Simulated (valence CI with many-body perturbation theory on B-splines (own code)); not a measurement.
# Fm LXXXVII: E2, M1 decay

Calculated by configuration interaction combined with many-body perturbation theory (CI+MBPT): four valence electrons over a frozen Dirac-Fock core [Ne], radial functions for each j: 11 s, 11 p, 10 d, 8 f, 5 g, 2 h, with the one-electron correlation potential Σ1, the two-electron term Σ2, the three-electron term Σ3, Breit, model QED; selected CI, second order for the rest, scaled by the run's own slope (own B-spline code, finite nucleus).

No measured spectrum was set against this ion. As an estimate, large intervals hold to a few tenths of a per cent, small ones and those within an open d or f shell to about a per cent. Among the levels kept, up to 610 cm⁻¹ of a level comes from second order outside the variational space, and about a tenth of that is noise between levels of different J, which matters for small intervals.

Lines 1 to 28 of 28 in falling wavelength, among levels below 48468 × 10³ cm⁻¹, chosen from the decays that carry over 1 % of a level's rate. Wavelengths and rates use the calculated energies. Electric multipoles are in the length gauge with retardation, E1 and E2 with the static RPA response of the core. M1 uses the relativistic operator with retardation. Weak lines are less certain than strong ones. Lines between different terms over intervals too small for the method are left out, as are lines whose strength nearly cancels.

Levels are named by their leading jj configuration (3d3/2^4 stands for four electrons in 3d with j = 3/2), which in mixed levels can hold well under half, so a name can repeat and another be missing. Letters in brackets count levels of one name in rising energy.

| λ vac (nm) | Upper | Lower | Type | A (s⁻¹) | Branch % |
| --- | --- | --- | --- | --- | --- |
| 0.8087 | (3s 3p1/2 3p3/2 3d5/2) J=4 [a] | (3s 3p1/2^2 3d5/2) J=3 | M1 | 1.83e+10 | 8.5 |
| 0.7962 | (3s 3p1/2 3p3/2 3d3/2) J=0 | (3s 3p1/2^2 3d3/2) J=1 | M1 | 1.88e+10 | 5.4 |
| 0.7947 | (3s 3p1/2 3p3/2 3d3/2) J=1 [a] | (3s 3p1/2^2 3d3/2) J=1 | M1 | 1.77e+10 | 1.6 |
| 0.7916 | (3s 3p1/2 3p3/2 3d5/2) J=5 | (3s 3p1/2^2 3d5/2) J=3 | E2 | 1.61e+09 | 3.3 |
| 0.7850 | (3s^2 3p3/2 3d5/2) J=4 | (3s^2 3p1/2 3d5/2) J=3 | M1 | 1.75e+10 | 45.9 |
| 0.7850 | (3s^2 3p3/2 3d5/2) J=4 | (3s^2 3p1/2 3d5/2) J=3 | E2 | 6.92e+08 | 1.8 |
| 0.7832 | (3s 3p1/2 3p3/2 3d3/2) J=4 | (3s 3p1/2^2 3d3/2) J=2 | E2 | 1.80e+09 | 1.2 |
| 0.7831 | (3s^2 3p3/2 3d5/2) J=4 | (3s^2 3p1/2 3d5/2) J=2 | E2 | 1.27e+09 | 3.3 |
| 0.7789 | (3s^2 3p1/2 3p3/2) J=1 | (3s^2 3p1/2^2) J=0 | M1 | 2.30e+10 | 100.0 |
| 0.7753 | (3s^2 3p3/2 3d5/2) J=2 | (3s^2 3p1/2 3d5/2) J=2 | M1 | 1.37e+10 | 1.1 |
| 0.7730 | (3s^2 3p1/2 3p3/2) J=2 | (3s^2 3p1/2^2) J=0 | E2 | 1.73e+09 | 100.0 |
| 0.7727 | (3s^2 3p3/2^2) J=2 | (3s^2 3p1/2 3p3/2) J=2 | M1 | 1.76e+10 | 18.0 |
| 0.7727 | (3s^2 3p3/2^2) J=2 | (3s^2 3p1/2 3p3/2) J=2 | E2 | 3.04e+09 | 3.1 |
| 0.7669 | (3s^2 3p3/2^2) J=2 | (3s^2 3p1/2 3p3/2) J=1 | M1 | 1.76e+10 | 18.0 |
| 0.7669 | (3s^2 3p3/2^2) J=2 | (3s^2 3p1/2 3p3/2) J=1 | E2 | 1.32e+09 | 1.4 |
| 0.7587 | (3s^2 3p3/2^2) J=0 | (3s^2 3p1/2 3p3/2) J=2 | E2 | 4.67e+09 | 6.0 |
| 0.7530 | (3s^2 3p3/2^2) J=0 | (3s^2 3p1/2 3p3/2) J=1 | M1 | 3.67e+10 | 47.6 |
| 0.5646 | (3s 3p1/2 3p3/2 3d3/2) J=4 | (3s^2 3p1/2 3p3/2) J=2 | E2 | 5.41e+09 | 3.6 |
| 0.5592 | (3s 3p1/2^2 3d3/2) J=2 | (3s^2 3p1/2^2) J=0 | E2 | 6.93e+09 | 5.3 |
| 0.5571 | (3p1/2^2 3d3/2^2) J=2 | (3s 3p1/2^2 3d3/2) J=2 | E2 | 1.37e+10 | 3.2 |
| 0.5542 | (3p1/2^2 3d3/2^2) J=2 | (3s 3p1/2^2 3d3/2) J=1 | E2 | 6.41e+09 | 1.5 |
| 0.5475 | (3p1/2^2 3d3/2^2) J=0 | (3s 3p1/2^2 3d3/2) J=2 | E2 | 2.16e+10 | 5.2 |
| 0.4831 | (3s 3p1/2 3d5/2^2) J=4 [b] | (3s^2 3p1/2 3d5/2) J=3 | E2 | 3.77e+10 | 1.2 |
| 0.4814 | (3s 3p1/2^2 3d5/2) J=2 | (3s^2 3p1/2^2) J=0 | E2 | 2.53e+10 | 1.7 |
| 0.4807 | (3p1/2^2 3d5/2^2) J=2 | (3s 3p1/2^2 3d5/2) J=2 | E2 | 3.18e+10 | 1.0 |
| 0.4789 | (3p1/2^2 3d3/2 3d5/2) J=4 | (3s 3p1/2^2 3d3/2) J=2 | E2 | 1.84e+10 | 1.1 |
| 0.4760 | (3p1/2^2 3d3/2 3d5/2) J=1 | (3s 3p1/2^2 3d3/2) J=1 | E2 | 1.87e+10 | 1.1 |
| 0.4737 | (3p1/2^2 3d5/2^2) J=0 | (3s 3p1/2^2 3d5/2) J=2 | E2 | 4.24e+10 | 1.2 |

Cost: the run behind this took 1.8 min of wall time on one thread of Arm Neoverse V2. The host was shared with other jobs, which can slow a run.
